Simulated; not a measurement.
CClGeN, SMILES `N#[C][Ge][Cl]` (excited triplet) (charge 0, multiplicity 3). This triplet is an excited state, 2.06 eV above the relaxed singlet at the level frozen-core CCSD(T)/cc-pVTZ // B3LYP-D3(BJ)/def2-TZVP.

These are r2SCAN/cc-pVTZ // B3LYP-D3(BJ)/def2-TZVP values and carry that method's errors.

Input:
```yaml
crystal:
  periodic: [false, false, false]
  atoms:
    - { symbol: N, position_ang: [-2.050968, -0.316045, 0.123387] }
    - { symbol: C, position_ang: [-0.983089, 0.070516, -0.111236] }
    - { symbol: Ge, position_ang: [0.718809, 0.819946, -0.481085] }
    - { symbol: Cl, position_ang: [2.315244, -0.574417, -0.892107] }
basis:
  gaussian: { orbitals: cc-pVTZ }
hamiltonian:
  xc: r2scan
magnetization:
  spin_polarized: true
  initial_magnetization: 2
```

Output:

```
Functional definition: r2SCAN
969 factors; their error is unknown
mean field evaluation 1: about -71554.9700 eV, gradient 4.5e1 eV
mean field evaluation 2: about -71370.4279 eV, gradient 1.4e2 eV
mean field evaluation 4: about -71562.6206 eV, gradient 2.8e1 eV
mean field evaluation 8: about -71565.9890 eV, gradient 3.6e-1 eV
mean field evaluation 16: about -71565.9778 eV, gradient 1.5e-3 eV
mean field -71565.97776804 eV, -2630.0011738136 hartree, gradient 7.6e-5 eV, S^2 2.007779; 0 other end points of the search recorded, 0 dependent functions left out
reference -71565.97777919 eV, -2630.0011742232 hartree; 32, 30 occupied and 105, 107 virtual orbitals, 969 factors
Total energy: -71565.97777919 eV, -2630.0011742232 hartree
```
